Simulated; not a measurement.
The numbers below are computed, except where a source is named.
Exchange energies: the exact (Fock) value of the Kohn-Sham orbitals and density-functional approximations, in hartree. Species: Yb2+ [Xe] 4f14; Bi3+ [Hg]; K4+ [Ne] 3s2 3p3; Mt4+ [Rn] 5f14 6d5. Code: a radial shooting solver on a logarithmic mesh with Libxc functionals. Model: non-relativistic Kohn-Sham, r2SCAN, spin-polarised, spherical densities, point nucleus; meta-GGA in the generalised Kohn-Sham scheme. Every spin shell is full or empty, so the densities are truly spherical. Functionals are evaluated on that one density, not self-consistently.

| functional | Yb2+ | Bi3+ | K4+ | Mt4+ |
|---|---|---|---|---|
| exact | -275.689 | -365.421 | -31.1579 | -568.800 |
| LDA | -265.15 | -351.65 | -28.744 | -549.80 |
| PW91 | -276.50 | -365.50 | -31.106 | -568.78 |
| PW86 | -275.47 | -363.89 | -31.281 | -565.84 |
| OPTX | -281.14 | -372.43 | -31.192 | -581.43 |
| WC | -274.53 | -363.10 | -30.667 | -565.49 |
| AM05 | -265.78 | -352.36 | -29.042 | -550.66 |
| SOGGA | -271.08 | -358.84 | -30.075 | -559.56 |
| G96 | -277.62 | -367.04 | -31.182 | -571.32 |
| APBE | -277.13 | -366.21 | -31.319 | -569.63 |
| revTPSS | -273.83 | -362.07 | -30.986 | -563.64 |
| SCAN | -276.45 | -365.55 | -31.238 | -568.50 |
| MS2 | -274.52 | -362.92 | -31.167 | -564.75 |
| TASK | -270.79 | -358.84 | -30.232 | -559.59 |
| MVS | -276.38 | -365.68 | -31.083 | -568.92 |

Run times: 4 timed runs behind this took 0.08 to 0.22 s of wall time each, on one thread (processor not recorded).
